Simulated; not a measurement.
`[SiH3][SiH2]N[SiH2]Cl` + `[CH3][GaH2]` → `Cl[SiH2][CH2][GaH2]` + `N[SiH2][SiH3]`  (formal exchange of groups at the Si–N bond)

Calculated with an electronic-structure code (gas phase, PBE0-D4/def2-TZVP geometries, no zero-point term in ΔE). CCSD(T)/CBS is the MP2 limit (def2-TZVPP, def2-QZVPP) plus CCSD(T) − MP2 in def2-TZVPP, frozen cores. This one scheme is used for every species. Functionals use def2-TZVPP. For Ga outer-core shells are correlated without core-valence functions, which leaves a few kJ/mol of doubt a bond. Scalar relativity is left out up to krypton. Each species was taken in one conformer, which may not be the lowest. Close contacts that the SMILES don't draw, and that count in the energies: Ga···Cl 2.78 Å in `Cl[SiH2][CH2][GaH2]`.

`[SiH3][SiH2]N[SiH2]Cl`:

Cartesian coordinates in Å:
```
Si -1.665 -1.071 0.363
Si 0.560 -1.236 -0.351
N 1.254 0.342 -0.590
Si 0.643 1.841 -0.051
Cl 1.080 2.244 1.926
H -2.526 -0.434 -0.668
H -2.151 -2.458 0.601
H -1.772 -0.301 1.631
H 0.621 -2.005 -1.626
H 1.330 -2.019 0.657
H 2.214 0.352 -0.908
H -0.832 1.810 -0.146
H 1.246 2.937 -0.840
```

`[CH3][GaH2]`:

Z-matrix (Å, degrees):
```
C
Ga 1 1.966
H 1 1.092 2 111.3
H 1 1.096 2 108.8 3 117.6
H 1 1.090 2 112.4 3 -123.0
H 2 1.574 1 121.1 3 142.3
H 2 1.575 1 120.1 3 -38.7
```

`Cl[SiH2][CH2][GaH2]`:

```xyz
10

Cl   -0.089   -0.667    2.048
Si    0.674   -1.201    0.144
C     0.055    0.117   -0.972
Ga   -0.817    1.381    0.322
H     2.144   -1.233    0.326
H     0.154   -2.568   -0.096
H    -0.676   -0.268   -1.685
H     0.872    0.602   -1.509
H     0.057    2.531    0.929
H    -2.372    1.306    0.493
```

`N[SiH2][SiH3]`:

Z-matrix (Å, degrees):
```
Si
Si 1 2.341
N 1 1.724 2 108.6
H 1 1.497 2 108.1 3 -126.1
H 1 1.488 2 110.7 3 117.7
H 2 1.489 1 110.3 3 173.7
H 2 1.491 1 110.1 3 54.6
H 2 1.488 1 111.4 3 -65.4
H 3 1.008 1 119.6 2 167.4
H 3 1.007 1 119.6 2 -50.6
```

| level | ΔE (kJ/mol) |
| --- | --- |
| ωB97M-V | 43.7 |
| HF/def2-QZVPP | 60.5 |

What does CCSD(T)/CBS give? (Best estimate.)

The calculation gave: +43.9 kJ/mol. The listed levels differ from it by -0.2, 16.6 kJ/mol.

Largest T1 diagnostic among the species: 0.012.

In def2-TZVPP, CCSD(T) changes the Hartree–Fock value by −15.0 kJ/mol (the triples alone add −2.3 kJ/mol) and MP2 changes it by −15.2 kJ/mol.

CCSD(T)/CBS has its own doubt, a few kJ/mol and more with outer-core shells, so smaller differences from it don't rank the levels.

Wall-clock times of runs on species here (7 to 13 atoms): PBE0-D4/def2-TZVPP single point (4 runs), 1.6 to 8 s each on 2 to 4 threads; B97M-V/def2-TZVPP single point (3 runs), 6.5 to 15 s each on 2 to 4 threads; CCSD(T)/def2-QZVPP single point, 20 s on one NVIDIA H100 GPU, with 2 threads; MP2/def2-QZVPP single point (3 runs), 9 to 43 s each on 2 to 4 threads; CCSD(T)/def2-TZVPP single point (4 runs), 6.5 s to 8.8 min each on 2 to 4 threads, plus one NVIDIA H100 GPU for one of the runs; PBE0-D4/def2-TZVP vibrational analysis (2 runs), 51 s to 6.3 min each on 2 to 4 threads. The processor was Arm Neoverse V2 (where recorded). Some hosts and some GPUs were shared, so the times are rough. The program was a development build.
